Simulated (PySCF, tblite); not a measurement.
Write Cartesian coordinates for `[SiH3]c1nncc(Cl)n1` as optimised with GFN2-xTB.

```
atom  x, y, z in Å
Si1    2.329    0.192   -0.300
C2     0.480   -0.102    0.025
N3     0.120   -1.165    0.722
N4    -1.141   -1.392    0.962
C5    -2.057   -0.563    0.510
C6    -1.660    0.560   -0.229
Cl7   -2.810    1.675   -0.846
N8    -0.392    0.787   -0.469
H9     3.044   -0.908    0.336
H10    2.664    1.491    0.281
H11    2.509    0.215   -1.751
H12   -3.087   -0.791    0.733
```

Orientation and origin are arbitrary. Atoms count from 1 in this order. The 6-membered ring C2–N3–N4–C5–C6–N8 has internal angles of 116.5° to 123.5°; it is planar, 0.00 Å rms from its mean plane, widest ring torsion 0°. The 8 heavy atoms lie in one plane (0.000 Å rms). Si1 (SiH3 silicon) is tetrahedral (angles from 106.6° to 112.6°). The C–N distances run from 1.311 Å (C6–N8, aromatic) to 1.340 Å (C2–N8, aromatic), a spread of 0.029 Å.

Bonds between heavy atoms (Å): Si1–C2 1.900, C2–N3 1.320, N3–N4 1.303, N4–C5 1.315, C5–C6 1.402, C6–Cl7 1.717, C6–N8 1.311, C2–N8 1.340.

Computed geometry: GFN2-xTB, gas phase.

Point group: Cs (tolerance 0.08 Å). Its GFN2-xTB frequencies are all real (lowest 39 cm⁻¹). 2 starts were optimised and ended at 0.00 and 0.06 kcal/mol (GFN2-xTB); the lowest of these is shown.

One of the runs behind this, the PBE0/pcSseg-1 NMR shielding run (12 atoms in its input), took 20 s of wall time on one thread (processor not recorded).
